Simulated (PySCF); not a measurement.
# Static response to an electric field

Species: C₅H₆F₂O.
Cartesian coordinates in Å at the GFN2-xTB level; atoms count from 1:
```xyz
14
C5H6F2O angstrom
F      2.643    0.541   -1.195
C      2.353   -0.012    0.007
F      2.788    0.873    0.945
C      0.890   -0.278    0.174
C     -0.015   -0.065   -0.769
C     -1.459   -0.320   -0.578
C     -2.217    0.399    0.461
O     -1.877   -0.944    0.601
H      2.967   -0.924    0.113
H      0.614   -0.662    1.146
H      0.267    0.311   -1.742
H     -1.998   -0.620   -1.474
H     -3.269    0.611    0.304
H     -1.689    1.092    1.107
```

Level: wB97X-D/def2-SVPD (PySCF), static field, nuclei fixed, core orbitals frozen in the response. The polarisability tensor in these axes (au):

```
x   80.57 -1.77  2.72
y   -1.77 51.78  0.44
z    2.72  0.44 59.69
```

Task: Give the principal values, the mean and the anisotropy Δα = √{½[(α1 − α2)² + (α2 − α3)² + (α1 − α3)²]}.

Result: Principal values 51.62, 59.40 and 81.02 au; mean 64.01 au = 9.49 Å³ = 10.55 × 10⁻⁴⁰ C²·m²/J; Δα = 26.39 au (41 % of the mean).

Task: What is the dipole moment, and where does it point?

Result: (-1.65, -0.21, -0.77) D, 1.83 D in size, pointing from the negative to the positive side. Measured along this direction, the outermost atoms are F3 at the negative end and H13 at the positive end.

Task: Molar refractivity from α?

Result: Lorentz–Lorenz: R = (4π/3)N_A α = 2.5225 cm³/(mol·Å³) × 9.49 Å³ = 23.9 cm³/mol, in the limit of long wavelengths.

Task: Give the eigenvalues of the traceless quadrupole moment Θ = ½Σq(3rr − r²1), origin at the centre of nuclear charge.

Result: -14.13, 1.94, 12.19 D·Å. The values depend on the origin, since the dipole doesn't vanish. The electronic extent ⟨r²⟩ about the same centre is 1231 bohr², a root-mean-square distance of 2.36 Å for the 62 electrons.

Task: What would n − 1 = 2πNα be for an ideal gas of these molecules at 350 K and 1 atm, electronic part alone?

Result: N = p/kT = 2.0968 × 10¹⁹ cm⁻³, so n − 1 = 2π × N × 9.49 × 10⁻²⁴ cm³ = 1250 × 10⁻⁶ at long wavelengths.

Task: What depolarisation ratio follows for Rayleigh scattering of linearly polarised light, taking the static tensor?

Result: ρ = 3Δα²/(45ᾱ² + 4Δα²) = 2088.6/(184392 + 2784.8) = 0.0112.

Task: Give the principal axes and the span of the nuclei along them.

Result: Largest value along (0.99, -0.06, 0.13), where the nuclei span 6.24 Å; middle along (-0.12, 0.08, 0.99), 3.12 Å; least along (0.07, 0.99, -0.08), 2.10 Å. The response follows the extents in order.

One conformer (not necessarily the lowest) at the GFN2-xTB geometry, without solvent, vibrations or thermal averaging.

Time and hardware: the TDDFT wB97X-D/def2-SVPD run behind this (14 atoms in its input) took 62 s of wall time on one thread (processor not recorded).
